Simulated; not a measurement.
Reactions of `CO[SiH](C)O`.

Computed with an electronic-structure code on PBE0-D4/def2-TZVP structures; ΔE is electronic, products minus reactants. CCSD(T)/CBS is the MP2 limit (def2-TZVPP, def2-QZVPP) plus CCSD(T) − MP2 in def2-TZVPP, frozen cores. This one scheme is used for every species, atoms too. DFT in def2-TZVPP. Open shells (•) are unrestricted, without spin–orbit coupling. Bonds to Se are less sure, by a few kJ/mol each and by 10 to 20 or more in all where they break to atoms, as the def2 sets lack core-valence functions. Scalar relativity is left out up to krypton. One conformer a species, not always the lowest.

```csv
reaction,CCSD/CBS(def2) (kcal/mol),PBE0-D4 (kcal/mol),ωB97M-V (kcal/mol),r2SCAN-D4 (kcal/mol),CCSD(T)/CBS(def2) (kcal/mol)
`CO[SiH](C)O` + H₂Se → `CO[SiH](C)[SeH]` + H₂O,8.7,7.0,9.8,9.2,7.9
`CO[SiH](C)O` → CH₃OH + `C[Si]O`,71.8,71.7,70.1,75.1,71.6
`CO[SiH](C)O` → `CO[Si]C` + H₂O,70.9,71.1,69.8,74.5,70.4
`CO[SiH](C)O` + H₂S → `CO[SiH](O)S` + CH₄,-15.3,-16.2,-15.4,-16.5,-15.7
`CO[SiH](C)O` + NH₃ → `CO[SiH](C)N` + H₂O,11.3,10.9,11.6,12.3,11.1
`CO[SiH](C)O` → `C[Si](C)(O)O`,-24.5,-24.4,-24.5,-24.8,-24.8
`CO[SiH](C)O` + `O=CC[SiH](O)Cl` → `CO[Si@@H](O)[Si@@H](O)Cl` + `CCC=O`,19.1,17.6,21.0,20.2,19.2
`CO[SiH](C)O` + H₂ → `CO[SiH2]C` + H₂O,22.0,21.5,23.4,24.3,22.5
`CO[SiH](C)O` → `COC` + `O[SiH]`,92.6,92.6,90.9,96.0,92.7
`CO[SiH](C)O` + H• → `CO[Si](C)O`• + H₂,-8.8,-9.3,-7.1,-12.2,-8.9
```

Largest T1 diagnostic: 0.016, for `O[SiH]`.

Wall-clock times of runs on species here (2 to 14 atoms): PBE0-D4/def2-TZVPP single point (21 runs), 0.05 to 13 s each on 2 to 4 threads, plus one NVIDIA H100 GPU for 4 of the runs; PBE0-D4/def2-TZVP relaxation (21 runs), 0.15 s to 3.8 min each on 2 to 4 threads, plus one NVIDIA H100 GPU for 5 of the runs. They ran on various AMD EPYC and Arm Neoverse processors (where recorded). Some hosts and some GPUs were shared, and the program was a development build.
